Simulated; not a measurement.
The gradient vanishes at this geometry of SiH2(CH3)2.

```xyz
11

Si    -0.5436     0.0000    -0.4872
C     -0.8015     0.0000     1.3797
H     -1.8719     0.0000     1.6309
H     -0.3456    -0.8897     1.8388
H     -0.3456     0.8897     1.8388
C      1.2957     0.0000    -0.9426
H      1.9237     0.0000    -0.0398
H      1.5606    -0.8874    -1.5338
H      1.5606     0.8874    -1.5338
H     -1.2161     1.2051    -1.0756
H     -1.2161    -1.2051    -1.0756
```
Charge 0, spin multiplicity 1.

Problem. A frequency calculation with PBE/def2-TZVP, restricted follows. What does it show?

Solution. First-order saddle, 160i cm⁻¹. Modes (cm⁻¹): 160i, 167, 210, 451, 600, 634 (the lowest ones). The lowest imaginary mode moves mainly H8, H9, H7. Stepping along it and relaxing lowers the energy by 1.40 kcal/mol: the bonds are kept, in a shape that is tetrahedral (that point against this one: another conformation, C–Si–C–H torsions 60/180° against 0/60/120/180°), and the point group is then C2v (minimum).
